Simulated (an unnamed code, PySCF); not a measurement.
Ways to break one bond of [CH3][Ge]([Br])([Br])[Br] [tribromo(methyl)germane]:

A. [CH3][Ge]([Br])([Br])[Br] -> [CH3][Ge]([Br])[Br] + Br atom
B. [CH3][Ge]([Br])([Br])[Br] [tribromo(methyl)germane] -> [CH3] (CH3) + [Br][Ge]([Br])[Br]

Quantity: bond dissociation energy (enthalpy at 298 K, with B3LYP-D3(BJ) rigid-rotor harmonic-oscillator terms), kcal/mol. Each molecule is optimised on its own at B3LYP-D3(BJ)/def2-TZVP (unnamed code). Frequencies are from the unnamed code or PySCF. Cores are frozen in the correlated levels unless marked. UHF or UKS for open shells. Spin-orbit coupling is left out. The frozen core is the preceding noble-gas configuration, with the filled d and f shells of earlier blocks. Non-relativistic. Basis-set limits of correlation are two-point, X^-3; Hartree-Fock from the larger set.

|  | B3LYP/def2-TZVPD (unnamed code) | MP2/6-31G* (unnamed code) | MP2/aug-cc-pVTZ (unnamed code) | CCSD(T)/CBS(cc-pVTZ,cc-pVQZ) (unnamed code) |
|---|---|---|---|---|
| A | 74.6 | 80.3 | 86.9 | 85.4 |
| B | 66.2 | 76.8 | 81.7 | 78.6 |
